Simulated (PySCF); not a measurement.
Ranking problems on computed properties.

Each SMILES stands for a single optimised conformer of the isolated species, non-relativistic unless stated. Electronic properties by PySCF.

The conformers computed, where there is a choice (atom-mapped SMILES and torsion angles):
- `[CH3:1][CH2:2][C:3]([CH3:4])[O:5][CH3:6]`: C1–C2–C3–C4 68°, C2–C3–O5–C6 174°
- `[CH2:1]=[N:2][C@@H:3]1[CH:4]=[CH:5][C:6]([C:7]#[N:8])[O:9]1`: C1–N2–C3–C4 117°
- `[CH2:1][CH2:2][CH2:3][C@H:4]([CH3:5])[OH:6]`: C1–C2–C3–C4 -173°, C2–C3–C4–C5 -177°, H–O6–C4–C3 64°
- `[CH2:1][S:2]/[CH:3]=[CH:4]/[C:5]([F:6])([F:7])[F:8]`: C1–S2–C3–C4 180°, C3–C4–C5–F6 1°
- `[CH3:1][C:2]=[C:3]=[CH:4][C@H:5]([Cl:6])[SiH2:7][CH3:8]`: C3–C4–C5–Cl6 -128°, C4–C5–Si7–C8 54°
- `[CH3:1][C:2]([CH3:3])([CH3:4])[CH:5][OH:6]`: C1–C2–C5–O6 -37°, H–O6–C5–C2 20°
- `[H]/[C:1]=[N:2]\[C@@H:3]1[CH:4]=[CH:5][C@@H:6]([C:7]#[N:8])[O:9]1`: C1–N2–C3–C4 119°
- `[CH:1]#[C:2][CH2:3][CH:4][CH2:5][CH2:6][Cl:7]`: C2–C3–C4–C5 97°, C3–C4–C5–C6 -85°, C4–C5–C6–Cl7 180°
- `[N:1]#[C:2]/[CH:3]=[C:4](\[CH:5][OH:6])[CH2:7][C:8]#[N:9]`: C3–C4–C5–O6 180°, C3–C4–C7–C8 64°, H–O6–C5–C4 179°
- `[N:1]#[C:2][CH:3][C@@H:4]([CH:5]=[O:6])[CH2:7][C:8]#[N:9]`: C2–C3–C4–C5 -87°, C3–C4–C5–O6 -91°, C3–C4–C7–C8 -173°

Question: Rank by smallest rotational constant, lowest first (GFN2-xTB).
A. `C[C@H]1[C@@H]2C[C@H]1[C]2Cl` [radical]
B. `CC(C)(C)[CH]O` [radical]
C. `[CH2]S/C=C/C(F)(F)F` [radical]
D. `CC[C](C)OC` [radical]
E. `C=N[C@@H]1C=C[C](C#N)O1` [radical]
F. `C[C]=C=C[C@H](Cl)[SiH2]C` [radical]
G. `[CH2]CC[C@H](C)O` [radical]

Answer: F (0.547 GHz), C (0.692 GHz), E (0.969 GHz), A (1.395 GHz), G (1.596 GHz), D (1.908 GHz), B (2.576 GHz).

Question: Rank by isotropic g value, highest first (unrestricted B3LYP/pcH-1, mean-field spin–orbit at GFN2-xTB geometries).
A. `[CH2]S/C=C/C(F)(F)F` [radical]
B. `C[C@H]1[C@@H]2C[C@H]1[C]2Cl` [radical]
C. `[H]/[C]=N\[C@@H]1C=C[C@@H](C#N)O1` [radical]
D. `[CH](/C(=C\C#N)CC#N)O` [radical]
E. `[O-][C]1C=CC1` [radical]
F. `[CH2]CC[C@H](C)O` [radical]
G. `N#C[CH][C@@H](C=O)CC#N` [radical]
H. `C#CC[CH]CCCl` [radical]

Answer: B (2.00528), A (2.00423), G (2.00366), E (2.00338), D (2.00314), H (2.00277), F (2.00262), C (2.00166).

Q: By how much do the two ends of that ranking differ?

A: By 0.00362, between `C[C@H]1[C@@H]2C[C@H]1[C]2Cl` [doublet state] and `[H]/[C]=N\[C@@H]1C=C[C@@H](C#N)O1` [doublet state].

Time and hardware: 12 timed runs behind this (inputs of 9 to 18 atoms) needed 17 s to 2.2 min of wall time each (median 70 s), on one thread of various Arm Neoverse and Intel Xeon processors. The hosts were shared with other jobs, which can slow a run.
